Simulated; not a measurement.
`FCC=[Se]` + HBr → `[Se]=CBr` + `CF` at 600 K and 1 bar (substitution at a C–C bond).

Isolated molecules relaxed with PBE0-D4/def2-TZVP; ΔE leaves out vibrations. CCSD(T)/CBS adds triple-zeta CCSD(T) − MP2 to the extrapolated MP2 energy (def2 sets, frozen cores). This one scheme is used for every species. For Br, Se outer-core shells are correlated without core-valence functions, which leaves a few kJ/mol of doubt a bond. Scalar relativity is left out up to krypton. Each species was taken in one conformer, which may not be the lowest.

| species | CCSD(T)/CBS energy (Eh) | H − E (kJ/mol) | S (J/(mol·K)) |
| --- | --- | --- | --- |
| `FCC=[Se]` | -2578.36004 | 160.8 | 359.6 |
| HBr | -2573.91920 | 33.5 | 219.1 |
| `[Se]=CBr` | -5012.63728 | 71.3 | 334.4 |
| `CF` | -139.63461 | 127.6 | 254.6 |

H − E and S are ideal-gas, rigid-rotor, harmonic terms from PBE0-D4/def2-TZVP, for one conformer and one mirror image of each species. 1 Eh = 2625.50 kJ/mol, R = 8.31446 J/(mol·K).

**Question.** By hand: ΔE, ΔH, ΔS and ΔG.

**Answer.** ΔE = (-5012.63728) + (-139.63461) − (-2578.36004) − (-2573.91920) = 0.00735 Eh = 19.3 kJ/mol. Δ(H − E) = 71.3 + 127.6 − 160.8 − 33.5 = 4.6, so ΔH = 23.9 kJ/mol. ΔS = 334.4 + 254.6 − 359.6 − 219.1 = 10.3 J/(mol·K). ΔG = 23.9 − 600 × (10.3)/1000 = 17.7 kJ/mol.

**Question.** By hand: the equilibrium constant, and the temperature at which ΔG would vanish if ΔH and ΔS stayed fixed.

**Answer.** log₁₀ K = −ΔG/(RT ln 10) = -1.5. ΔG = 0 at ΔH/ΔS = 2320 K, though so small a ΔS makes that figure unsure.

The number of gas molecules stays the same, so ΔS is small and ΔH decides. A doubt of 5 kJ/mol in ΔE shifts log₁₀ K by 0.4 here. Other conformers and mirror images would add mixing entropy, several J/(mol·K) or more a flexible species. These are equilibria of isolated gas molecules and say nothing of rates. Largest T1 diagnostic: 0.014 (customary marks: 0.02 for closed shells, 0.045 for open ones).

Wall-clock times of runs on species here (2 to 7 atoms): PBE0-D4/def2-TZVP relaxation (4 runs), 2.5 to 22 s each; PBE0-D4/def2-TZVP vibrational analysis (4 runs), 3.5 s to 1.8 min each. They ran on 2 threads of AMD EPYC 7R13 or Arm Neoverse V1 (where recorded). Some hosts were shared, so the times are rough. The program was a development build.
